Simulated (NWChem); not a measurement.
```csv
,SMILES,formula,geometry optimised at
A,[F][Zr]([F])([Cl])[Cl],ZrCl2F2,PBE0/def2-SVP
B,[SiH3][PbH],"PbSiH4, singlet",PBE0/def2-SVP
C,[F][Ge]([F])([Cl])[Cl],GeCl2F2,PBE0/def2-SVP
D,F[Si](Cl)(F)Cl,SiCl2F2,PBE0/def2-SVP
```

Question: Rank by static isotropic polarisability, lowest first, as NWChem gives it at CAM-B3LYP/def2-SVPD; def2 core potentials past Kr.

Answer: D (48.7 bohr³), C (54.0 bohr³), A (64.5 bohr³), B (86.0 bohr³)
